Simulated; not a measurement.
Polarisabilities and homonuclear dispersion coefficients (atomic units). Method: scalar-relativistic Kohn-Sham, LDA (Slater exchange, Perdew-Wang correlation), spin-polarised, spherical densities, finite nucleus; open shells are filled with parallel spins first (spin-orbit coupling, left out, can overturn this in heavy ions); Fermi nuclear charge, rms radius of each element as measured or else 0.836 A^(1/3) + 0.57 fm; computed with a radial shooting solver on a logarithmic mesh with Libxc functionals. Response by self-consistent Sternheimer equations with the Hartree and adiabatic LDA kernel, the relativistic mass of each level held fixed and spin-orbit coupling left out. For heavy and open-shell atoms this level of theory can miss by tens of per cent. "Uncoupled" leaves out the induced potential. Quadrupole and octupole values are given only where no p, d or f shell is open.

| species | configuration | alpha1 (bohr^3) | alpha1, uncoupled | C6 | recommended alpha1 |
|---|---|---|---|---|---|
| Cf | [Rn] 5f10 7s2 | 118.4 | 218.9 | 1700 | 122 +/- 20 |
| B | [He] 2s2 2p1 | 23.96 | 35.66 | 117.7 | 20.5 +/- 0.1 |
| Np+ | [Rn] 5f4 6d1 7s1 | 64.72 | 107.1 | - | - |
| Zr | [Kr] 4d2 5s2 | 111.4 | 227.4 | 1512 | 112 +/- 13 |
| Si+ | [Ne] 3s2 3p1 | 18.82 | 31.02 | 98.51 | - |
| Mo+ | [Kr] 4d5 | 22.34 | 32.30 | 146.2 | - |
| Ir3+ | [Xe] 4f14 5d6 | 6.846 | 10.39 | 39.19 | - |

Recommended values: Schwerdtfeger and Nagle, table of static dipole polarisabilities (2023 update), measured or computed.

Cost: 7 timed runs behind this needed 0.19 to 5.2 s of wall time each (median 1 s), on one thread (processor not recorded).
